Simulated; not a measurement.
Input:

Input:
```yaml
crystal:
  periodic: [false, false, false]
  atoms:
    - {symbol: Te, position_ang: [-0.00000000, 0.00000000, -0.00000000]}
    - {symbol: H, position_ang: [1.73838604, 0.01355639, 0.01815586]}
    - {symbol: H, position_ang: [-1.73838604, -0.01355639, -0.01815586]}
    - {symbol: H, position_ang: [-0.01350383, 1.73847378, -0.00509791]}
    - {symbol: H, position_ang: [0.01350383, -1.73847378, 0.00509791]}
    - {symbol: H, position_ang: [-0.01819499, 0.00495645, 1.73843142]}
    - {symbol: H, position_ang: [0.01819499, -0.00495645, -1.73843142]}
basis:
  gaussian:
    orbitals: def2-TZVP
hamiltonian:
  xc: {name: PBE0}
relax: {f_tol: 0.003, max_steps: 100}
```

**Question.** Which total energy does the run end on?

**Answer.** -271.40222 Eh (PBE0/def2-TZVP). The basis has 86 functions.
